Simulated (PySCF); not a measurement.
A survey of 29Si NMR shifts

How the numbers were obtained: geometry: GFN2-xTB, NMR shieldings at PBE0/pcSseg-1/GIAO, in PySCF 2.14.0 with density-fitted response routines (fast rotation and ring inversion assumed for equivalent nuclei, relativity neglected, isolated molecule, one computed conformer).

Shieldings were converted by a linear fit to measured shifts: 29Si (scatter 8.9 ppm rms, 25.8 ppm with the 6 outliers that the fit left out vs TMS, solution or neat liquid). Occasional misses reach two or three times the rms, and more in compound classes unlike the fitted ones.

Question: Give the 29Si shifts of `CC(C)[SiH2][SiH2]O[SiH3]`, `C[Si@@H]([SiH3])COCO[SiH3]`.

Answer: 
| compound | environment | δ (ppm) |
| --- | --- | --- |
| [CH3:1][CH:2]([CH3:3])[SiH2:4][SiH2:5][O:6][SiH3:7] | Si5: silicon bonded to O, Si, 2 H | -30.5 |
| [CH3:1][CH:2]([CH3:3])[SiH2:4][SiH2:5][O:6][SiH3:7] | Si7: silicon bonded to O, 3 H | -42.2 |
| [CH3:1][CH:2]([CH3:3])[SiH2:4][SiH2:5][O:6][SiH3:7] | Si4: silicon bonded to C, Si, 2 H | -55.6 |
| [CH3:1][Si@@H:2]([SiH3:3])[CH2:4][O:5][CH2:6][O:7][SiH3:8] | Si2: silicon bonded to 2 C, Si, H | -36.2 |
| [CH3:1][Si@@H:2]([SiH3:3])[CH2:4][O:5][CH2:6][O:7][SiH3:8] | Si8: silicon bonded to O, 3 H | -42.3 |
| [CH3:1][Si@@H:2]([SiH3:3])[CH2:4][O:5][CH2:6][O:7][SiH3:8] | Si3: silicon bonded to Si, 3 H | -102.9 |

Question: Match the shifts 10.7, -34.1, -80.9 ppm to `CC(C)O[SiH2]O`, `CCC[Si@H](Cl)SC`, `CO/C(=C\[SiH3])CC(N)=O`.

Answer: 10.7: CCC[Si@H](Cl)SC (silicon bonded to C, Cl, S, H); -34.1: CC(C)O[SiH2]O (silicon bonded to 2 O, 2 H); -80.9: CO/C(=C\[SiH3])CC(N)=O (silicon bonded to C, 3 H).

Time and hardware: 5 timed runs behind this (PBE0/pcSseg-1 NMR shielding; inputs of 16 to 22 atoms) took 35 s to 1.7 min of wall time each (median 74 s), on one thread of Arm Neoverse N1 or Intel Xeon at 2.7 GHz. The hosts were shared, so the times are rough.
